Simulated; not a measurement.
All-electron atom: Cl in [Ne] 3s2 3p5 (the NIST ground configuration). All-electron calculation, scalar-relativistic Kohn-Sham, PW91, spin-polarised, spherical densities, finite nucleus; open shells are filled with parallel spins first; Fermi nuclear charge, rms radius 3.3654 fm. Program: a radial shooting solver on a logarithmic mesh with Libxc functionals.

Normalised radial functions P(r) = r R(r), r in bohr:

r,2p up,2p down,3p down
0.01131,0.0187,0.0187,0.0053
0.01449,0.0297,0.0297,0.0084
0.01843,0.0463,0.0463,0.0130
0.02361,0.0725,0.0725,0.0204
0.03002,0.1107,0.1107,0.0311
0.03846,0.1692,0.1692,0.0475
0.04929,0.2539,0.2538,0.0712
0.06266,0.3679,0.3678,0.1029
0.0803,0.5247,0.5246,0.1461
0.1021,0.7155,0.7153,0.1978
0.1308,0.9444,0.9442,0.2578
0.1663,1.1746,1.1744,0.3135
0.2131,1.3814,1.3812,0.3531
0.2731,1.5022,1.5020,0.3519
0.3471,1.4884,1.4885,0.2893
0.4448,1.3182,1.3185,0.1460
0.5655,1.0290,1.0294,-0.0646
0.7247,0.6768,0.6769,-0.3242
0.9212,0.3731,0.3727,-0.5620
1.181,0.1591,0.1584,-0.7297
1.513,0.0501,0.0497,-0.7683
1.923,0.0114,0.0113,-0.6826
2.464,0.0016,0.0015,-0.5141
3.133,0.0001,0.0001,-0.3333
4.015,0.0000,0.0000,-0.1797
5.104,0.0000,0.0000,-0.0829
6.54,0.0000,0.0000,-0.0278

2p up: eigenvalue -191.91 eV, 0 radial nodes, <r> = 0.407 bohr, 90 % of the charge inside 0.676 bohr. 2p down: eigenvalue -191.70 eV, 0 radial nodes, <r> = 0.407 bohr, 90 % of the charge inside 0.676 bohr. 3p down: eigenvalue -8.176 eV, 1 radial node at r = 0.529 bohr, <r> = 1.86 bohr, 90 % of the charge inside 2.96 bohr.

Time and hardware: the run behind this needed 0.14 s (wall time) on one thread (processor not recorded).
